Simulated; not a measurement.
Isolated molecules relaxed with PBE0-D4/def2-TZVP; ΔE leaves out vibrations. CBS: MP2 limit from def2 TZ/QZ plus the TZ coupled-cluster correction, frozen cores. DFT in def2-TZVPP. B3LYP here is the variant with VWN-RPA as its local correlation; programs differ in this. def2 core potentials past Kr. For Sn outer-core shells are correlated without core-valence functions, which leaves a few kJ/mol of doubt a bond. Each species was taken in one conformer, which may not be the lowest.

Reaction (redistribution): `CB(S)CF` + `C=C[O][SnH3]` → `C=COB(C)S` + `F[CH2][SnH3]`

Q: Is it downhill or uphill in electronic energy at CCSD(T)/CBS, and by how much? (Estimate.)

A: The calculation gave: Downhill: ΔE = -50.4 kJ/mol.

Q: What do these levels give: B3LYP-D4, ωB97X-V, PBE0, SCS-MP2/def2-TZVPP, CCSD(T)/def2-TZVPP, MP2/CBS(def2)? (Estimate.)

A: Computed: B3LYP-D4 -52.3, ωB97X-V -49.2, PBE0 -53.9, SCS-MP2/def2-TZVPP -52.7, CCSD(T)/def2-TZVPP -55.0, MP2/CBS(def2) -48.3 kJ/mol.

Largest T1 diagnostic among the species: 0.015.

The D4 term adds +3.0 kJ/mol with B3LYP and +1.4 kJ/mol with PBE0; it sums over pairs of atoms, weighted by their polarisabilities, and B3LYP, whose exchange is more repulsive, gets the larger term.

Wall-clock times of runs on species here (8 to 13 atoms): PBE0-D4/def2-TZVPP single point (4 runs), 0.8 to 3 s each; CCSD(T)/def2-TZVPP single point (4 runs), 38 s to 6.3 min each. They ran on 2 to 4 threads of various AMD EPYC, Arm Neoverse and Intel Xeon processors. The hosts were shared, and the program was a development build.
